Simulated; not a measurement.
## Molecular dynamics of CH6BClFN

The input (input.yaml):

```yaml
crystal:
  periodic: [false, false, false]
  atoms:
    - { symbol: B, position_ang: [0.077836, 0.587652, -0.27777] }
    - { symbol: Cl, position_ang: [0.003014, -0.377746, 2.469474] }
    - { symbol: C, position_ang: [1.426118, -0.018758, -0.767254] }
    - { symbol: H, position_ang: [1.311187, -1.085079, -0.961456] }
    - { symbol: H, position_ang: [1.71037, 0.461569, -1.710485] }
    - { symbol: H, position_ang: [2.230691, 0.118178, -0.046586] }
    - { symbol: F, position_ang: [-1.091376, 0.267927, -0.767633] }
    - { symbol: "N", position_ang: [0.025562, 1.767512, 0.67173] }
    - { symbol: H, position_ang: [0.840119, 2.358732, 0.688171] }
    - { symbol: H, position_ang: [-0.819859, 2.314082, 0.619032] }
    - { symbol: H, position_ang: [0.004337, 1.133631, 1.611375] }
basis:
  gaussian: { orbitals: def2-SVP }
hamiltonian:
  xc: hf
md:
  timestep: 0.5
  n_steps: 200
  ensemble: nve
  temperature: 300.0
  initial_velocities: maxwell_boltzmann
  seed: 2296
```

Launched with:

```bash
$ dft run input.yaml --threads 2 --pin off --max-ram 3072MiB --backend cpu --events-out ev --progress --plain --runs-dir out
```

It starts at the highest image of a converged band, a first-order saddle point between two minima.

Output, in part (one step line in 7, the closing report, with atoms numbered from 0):

```
md step     0: t =     0.00 fs  T =   300.0 K  F+E_penalty+E_count = -18482.53405465 eV  E_kin = 0.349002 eV  conserved = -18482.18505265 eV  (36 SCF iters)
md step     7: t =     3.50 fs  T =   191.0 K  F+E_penalty+E_count = -18482.40597026 eV  E_kin = 0.222153 eV  conserved = -18482.18381730 eV  (37 SCF iters)
md step    14: t =     7.00 fs  T =   118.3 K  F+E_penalty+E_count = -18482.32103451 eV  E_kin = 0.137647 eV  conserved = -18482.18338745 eV  (38 SCF iters)
md step    21: t =    10.50 fs  T =   163.1 K  F+E_penalty+E_count = -18482.37404379 eV  E_kin = 0.189712 eV  conserved = -18482.18433182 eV  (38 SCF iters)
md step    28: t =    14.00 fs  T =   162.5 K  F+E_penalty+E_count = -18482.37327354 eV  E_kin = 0.189014 eV  conserved = -18482.18425944 eV  (37 SCF iters)
md step    35: t =    17.50 fs  T =   169.6 K  F+E_penalty+E_count = -18482.38125206 eV  E_kin = 0.197314 eV  conserved = -18482.18393833 eV  (38 SCF iters)
md step    42: t =    21.00 fs  T =   325.1 K  F+E_penalty+E_count = -18482.56181667 eV  E_kin = 0.378234 eV  conserved = -18482.18358243 eV  (37 SCF iters)
md step    49: t =    24.50 fs  T =   330.0 K  F+E_penalty+E_count = -18482.56999570 eV  E_kin = 0.383862 eV  conserved = -18482.18613403 eV  (36 SCF iters)
md step    56: t =    28.00 fs  T =   594.5 K  F+E_penalty+E_count = -18482.88067433 eV  E_kin = 0.691584 eV  conserved = -18482.18909021 eV  (36 SCF iters)
md step    63: t =    31.50 fs  T =   313.6 K  F+E_penalty+E_count = -18482.54794846 eV  E_kin = 0.364860 eV  conserved = -18482.18308881 eV  (37 SCF iters)
md step    70: t =    35.00 fs  T =   769.8 K  F+E_penalty+E_count = -18483.08769513 eV  E_kin = 0.895585 eV  conserved = -18482.19211020 eV  (35 SCF iters)
md step    77: t =    38.50 fs  T =   674.9 K  F+E_penalty+E_count = -18482.97616438 eV  E_kin = 0.785185 eV  conserved = -18482.19097965 eV  (35 SCF iters)
md step    84: t =    42.00 fs  T =   388.5 K  F+E_penalty+E_count = -18482.63405637 eV  E_kin = 0.452001 eV  conserved = -18482.18205519 eV  (37 SCF iters)
md step    91: t =    45.50 fs  T =   818.6 K  F+E_penalty+E_count = -18483.14284355 eV  E_kin = 0.952267 eV  conserved = -18482.19057651 eV  (35 SCF iters)
md step    98: t =    49.00 fs  T =   659.8 K  F+E_penalty+E_count = -18482.95627868 eV  E_kin = 0.767595 eV  conserved = -18482.18868352 eV  (36 SCF iters)
md step   105: t =    52.50 fs  T =   498.8 K  F+E_penalty+E_count = -18482.76310852 eV  E_kin = 0.580261 eV  conserved = -18482.18284785 eV  (38 SCF iters)
md step   112: t =    56.00 fs  T =   818.8 K  F+E_penalty+E_count = -18483.14118608 eV  E_kin = 0.952584 eV  conserved = -18482.18860204 eV  (37 SCF iters)
md step   119: t =    59.50 fs  T =   554.6 K  F+E_penalty+E_count = -18482.82855723 eV  E_kin = 0.645137 eV  conserved = -18482.18342024 eV  (37 SCF iters)
md step   126: t =    63.00 fs  T =   565.2 K  F+E_penalty+E_count = -18482.84068351 eV  E_kin = 0.657570 eV  conserved = -18482.18311326 eV  (38 SCF iters)
md step   133: t =    66.50 fs  T =   815.7 K  F+E_penalty+E_count = -18483.13606211 eV  E_kin = 0.948939 eV  conserved = -18482.18712304 eV  (37 SCF iters)
md step   140: t =    70.00 fs  T =   533.7 K  F+E_penalty+E_count = -18482.80006902 eV  E_kin = 0.620834 eV  conserved = -18482.17923463 eV  (38 SCF iters)
md step   147: t =    73.50 fs  T =   655.4 K  F+E_penalty+E_count = -18482.94643361 eV  E_kin = 0.762487 eV  conserved = -18482.18394660 eV  (38 SCF iters)
md step   154: t =    77.00 fs  T =   683.0 K  F+E_penalty+E_count = -18482.97927627 eV  E_kin = 0.794617 eV  conserved = -18482.18465917 eV  (37 SCF iters)
md step   161: t =    80.50 fs  T =   467.4 K  F+E_penalty+E_count = -18482.72136055 eV  E_kin = 0.543747 eV  conserved = -18482.17761364 eV  (38 SCF iters)
md step   168: t =    84.00 fs  T =   748.1 K  F+E_penalty+E_count = -18483.05620467 eV  E_kin = 0.870313 eV  conserved = -18482.18589202 eV  (37 SCF iters)
md step   175: t =    87.50 fs  T =   620.2 K  F+E_penalty+E_count = -18482.90552819 eV  E_kin = 0.721516 eV  conserved = -18482.18401195 eV  (37 SCF iters)
md step   182: t =    91.00 fs  T =   521.7 K  F+E_penalty+E_count = -18482.78803612 eV  E_kin = 0.606959 eV  conserved = -18482.18107725 eV  (36 SCF iters)
md step   189: t =    94.50 fs  T =   800.8 K  F+E_penalty+E_count = -18483.11875700 eV  E_kin = 0.931644 eV  conserved = -18482.18711298 eV  (37 SCF iters)
md step   196: t =    98.00 fs  T =   563.4 K  F+E_penalty+E_count = -18482.83819428 eV  E_kin = 0.655380 eV  conserved = -18482.18281439 eV  (38 SCF iters)
md step   200: t =   100.00 fs  T =   915.0 K  F+E_penalty+E_count = -18483.25457661 eV  E_kin = 1.064417 eV  conserved = -18482.19015932 eV  (35 SCF iters)
Total energy: -18483.25457661 eV, -679.2470772903 hartree
Atom 0 at     0.044404     0.997435    -0.576994 Å, force     0.252044    -1.054399    -0.040143 eV/Å
Atom 1 at     0.059912    -0.832385     2.924077 Å, force    -0.462777     0.695555     0.097435 eV/Å
Atom 2 at     1.353764     0.111261    -0.631955 Å, force     0.039950     0.373881    -1.685836 eV/Å
Atom 3 at     1.219692    -0.808881    -0.109961 Å, force    -0.079436    -0.708022     0.667015 eV/Å
Atom 4 at     1.498063    -0.190350    -1.696425 Å, force    -0.070633     0.202429     0.537873 eV/Å
Atom 5 at     2.277959     0.592828    -0.325112 Å, force     0.034653     0.113994     0.228230 eV/Å
Atom 6 at    -1.119165     0.348492    -0.831424 Å, force     0.447144     0.810909     0.252746 eV/Å
Atom 7 at     0.064723     2.358064    -0.297220 Å, force    -0.317004     0.940100     0.181555 eV/Å
Atom 8 at     0.924302     2.886253    -0.165585 Å, force    -0.888665    -0.536450    -0.061039 eV/Å
Atom 9 at    -0.790369     2.895395    -0.234374 Å, force     0.598448    -0.145298    -0.109980 eV/Å
Atom 10 at    -0.653575     0.246375     3.007167 Å, force     0.446275    -0.692699    -0.067856 eV/Å
Dipole moment:     0.091518     0.654883     0.155068 e Å
```

The run went to its last step. The conserved energy stayed within 0.71 meV per atom of its start (net change -0.46 meV per atom), so the integration is sound. The kinetic energy rose, since the run started high on the potential surface and went downhill. It ends in pieces (CH5BFN + ClH), so much of that is their flight and rotation, not heat. A run of 0.1 ps of so small a system gives no equilibrium averages. The orbitals stay closed-shell, which can raise the energy where a bond breaks towards radicals; this wasn't checked here.

Between its relaxed ends the band would form Cl2–H11 and break B1–Cl2, N8–H11. These pairs go: Cl2–H11 1.74 → 1.30 Å, B1–Cl2 2.91 → 3.95 Å, N8–H11 1.13 → 3.99 Å. In the last frame they stand as after the step (other bonds may differ from the relaxed reactants and products). It ends as CH5BFN + ClH. Pairs count as bonded within 1.25 times the sum of covalent radii (0.12 Å more for H–H).

Last frame:

```xyz
11
Properties=species:S:1:pos:R:3
B 0.044 0.997 -0.577
Cl 0.060 -0.832 2.924
C 1.354 0.111 -0.632
H 1.220 -0.809 -0.110
H 1.498 -0.190 -1.696
H 2.278 0.593 -0.325
F -1.119 0.348 -0.831
N 0.065 2.358 -0.297
H 0.924 2.886 -0.166
H -0.790 2.895 -0.234
H -0.654 0.246 3.007
```

The run took 2.3 min on 2 threads of AMD EPYC 9R45 96-Core Processor (Zen 5), with other jobs on the host, peak memory 0.22 GiB.
